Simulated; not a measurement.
## Which isomer of C3H10Sn gives these data?

These gas-phase data were calculated for one isomer of C3H10Sn at B3LYP-D3(BJ)/def2-SVP (harmonic, unscaled wavenumbers; equilibrium rotational constants with average atomic masses):

```
rotational constants            : 3.854, 3.854, 2.415 GHz
all wavenumbers above 1500 cm⁻¹ : 3147, 3147, 3146, 3144, 3143, 3143, 3042, 3041, 3041, 1856
dipole moment                   : 0.55 D (PBE0/def2-TZVPD)
```

Candidates:

(1) `C[CH2][SnH2][CH3]`, a singlet
(2) `[CH3][SnH]([CH3])[CH3]`, a singlet

Which structure fits?

Candidate (2). 1 mode lies between 1650 and 2000 cm⁻¹, one for each Sn–H bond, while (1) has 2.

The same quantities for all candidates:

```
     rotational constants (GHz)                                 wavenumbers above 1500 cm⁻¹  dipole (D)  E above the lowest, B3LYP-D3(BJ)/def2-SVP (kcal/mol)
(1)         5.721, 2.463, 1.919  3151, 3148, 3109, 3089, 3084, 3047, 3045, 3014, 1872, 1866        0.83                                                   5.8
(2)         3.854, 3.854, 2.415  3147, 3147, 3146, 3144, 3143, 3143, 3042, 3041, 3041, 1856        0.55                                                   0.0
```

Each candidate is one conformer. Atoms past krypton carry core potentials. Programs: an electronic-structure code.

Timing: 6 timed runs behind this (inputs of 14 atoms) took 9.3 s to 3.2 min of wall time each (median 17 s), on 2 threads of Arm Neoverse V2. Launch command: `dft run input.yaml --threads 2 --pin off --max-ram 4350MiB --events-out events.jsonl --progress --plain --runs-dir runs`. The hosts were shared, and the program was a development build.
